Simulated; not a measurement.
Reactions of CH$_{5}$FGeO (`FC[O][GeH3]`).

Computed with an electronic-structure code on PBE0-D4/def2-TZVP structures; ΔE is electronic, products minus reactants. CCSD(T)/CBS is the MP2 limit (def2-TZVPP, def2-QZVPP) plus CCSD(T) − MP2 in def2-TZVPP, frozen cores. This one scheme is used for every species, atoms too. For atomizations the MP2-based limit and the directly extrapolated one differ by several kJ/mol either way, and by 10 to 25 for some Ge, Se and Sn compounds, so smaller differences from it don't rank the levels. Functionals use def2-TZVPP. No spin–orbit coupling; open shells (•) take unrestricted orbitals. Spin–orbit coupling would lower the free atoms: a little for C, F, O; clearly for Ge. Elements past krypton have def2 core potentials. Bonds to Ge, In are less sure, by a few kJ/mol each and by 10 to 20 or more in all where they break to atoms, as the def2 sets lack core-valence functions. Scalar relativity is left out up to krypton. One conformer a species, not always the lowest.

| reaction | PBE0-D4 (kJ/mol) |
| --- | --- |
| `FC[O][GeH3]` + `CBS` → `CB[S][GeH3]` + `OCF` | -26 |
| `FC[O][GeH3]` → `[CH2]F`• + `[O][GeH3]`• | 436 |
| `FC[O][GeH3]` + `OB(O)[SiH3]` → `OB([SiH3])OCF` + `[OH][GeH3]` | 8 |
| `FC[O][GeH3]` + `C=[N][InH2]` → `[GeH3]/[CH]=[N]/[InH2]` + `OCF` | 33 |
| `FC[O][GeH3]` + HCl → `FCCl` + `[OH][GeH3]` | 14 |
| `FC[O][GeH3]` → C• + F• + Ge• + 5 H• + O• | 2978 |

Q: Give the CCSD(T)/CBS values in the same order. (An estimate is asked.)

A: The calculation gave: -19, 458, 6, 38, 15, 3014 kJ/mol.

Largest T1 diagnostic: 0.015, for `[O][GeH3]`•.

Wall-clock times of runs on species here (2 to 12 atoms): PBE0-D4/def2-TZVPP single point (13 runs), 0.2 to 6 s each; PBE0-D4/def2-TZVP relaxation (12 runs), 0.65 s to 1.9 min each; CCSD(T)/def2-TZVPP single point (13 runs), 0.25 s to 3.5 min each; PBE0-D4/def2-TZVP vibrational analysis (11 runs), 1.5 s to 1.8 min each. They ran on 2 to 4 threads of various AMD EPYC, Arm Neoverse and Intel Xeon processors (where recorded). Some hosts were shared with other jobs. The program was a development build.
